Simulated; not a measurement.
The same path of Cl3In + H2 (6 atoms, charge 0, multiplicity 1) was run twice with different band settings. Lost on the way: In1–Cl2, H5–H6. Made: In1–H5, Cl2–H6.

Level of theory: RKS B3LYP-D4/def2-SVP.

Relaxed end points:

```xyz
6
Properties=species:S:1:pos:R:3
In 0.006 0.217 0.170
Cl 0.001 0.779 2.443
Cl 2.027 0.069 -0.999
Cl -2.015 -0.009 -0.987
H 0.079 -2.468 0.666
H 0.061 -2.190 1.377
```

```xyz
6
Properties=species:S:1:pos:R:3
In 0.029 -0.764 -0.469
Cl 0.020 -0.019 2.405
Cl 1.966 0.471 -1.024
Cl -1.966 0.381 -1.015
H 0.067 -2.431 -0.063
H 0.043 -1.239 2.837
```

Common settings: movable images 5; climbing image yes; optimiser quadratic models (default); start path through a guess of the saddle point; force threshold 0.05 eV/Å; iteration limit 60; end points relaxed.

| run | spring |
| --- | --- |
| 1 | 5.0 eV/Å² |
| 2 | 20.0 eV/Å² |

Q: What does each run give, and how far can it be trusted?

A: Run 1: converged after 8 iterations, highest image 1.295 eV above the first end. A vibrational analysis at the climbing image gives one clearly imaginary mode, 1133i cm⁻¹: a first-order saddle point.
Run 2: converged after 6 iterations, highest image 1.295 eV above the first end. Another band between the same ends (5 images) ends at a top of the same energy, where a vibrational analysis finds 1 clearly imaginary mode.
The orbitals stay closed-shell, which can raise the energy where a bond breaks towards radicals; this wasn't checked here.

Wall times: B3LYP-D4/def2-SVP relaxation (2 runs, 6 atoms), 21 to 27 s each; B3LYP-D4/def2-SVP vibrational analysis, 60 s; B3LYP-D4/def2-SVP path search (2 runs, 6 atoms), 84 s to 1.8 min each. They ran on 2 threads of Arm Neoverse V1. The times give a sense of scale, and aren't a controlled comparison. The hosts were shared with other jobs. The program was a development build.
